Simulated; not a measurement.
Values are calculated unless marked as measured or tabulated.
Kinetic energies: the exact non-interacting value of the Kohn-Sham orbitals and orbital-free approximations, in hartree. Species: C2+ [He] 2s2; Rb [Kr] 5s1; Li+ [He]. Code: a radial shooting solver on a logarithmic mesh with Libxc functionals. Model: non-relativistic Kohn-Sham, PBE, spin-polarised, spherical densities, point nucleus. Every spin shell is full or empty, so the densities are truly spherical. Functionals are evaluated on that one density, not self-consistently.

exact: C2+ 36.3762; Rb 2938.12; Li+ 7.21521
Thomas-Fermi: C2+ 32.563; Rb 2767.4; Li+ 6.4970
TF + vW/9: C2+ 36.228; Rb 2917.3; Li+ 7.2987
TF + vW/5: C2+ 39.160; Rb 3037.2; Li+ 7.9400
LC94: C2+ 36.233; Rb 2939.6; Li+ 7.2710
APBEK: C2+ 36.242; Rb 2941.8; Li+ 7.2640
revAPBEK: C2+ 36.529; Rb 2948.0; Li+ 7.3278
Perdew 92: C2+ 36.236; Rb 2917.6; Li+ 7.3003
Thakkar: C2+ 36.309; Rb 2924.1; Li+ 7.2905
Pearson: C2+ 34.718; Rb 2907.6; Li+ 6.9463
LKT: C2+ 55.229; Rb 3571.4; Li+ 11.577

Time and hardware: 3 timed runs behind this needed 0.11 to 0.3 s of wall time each, on one thread (processor not recorded).
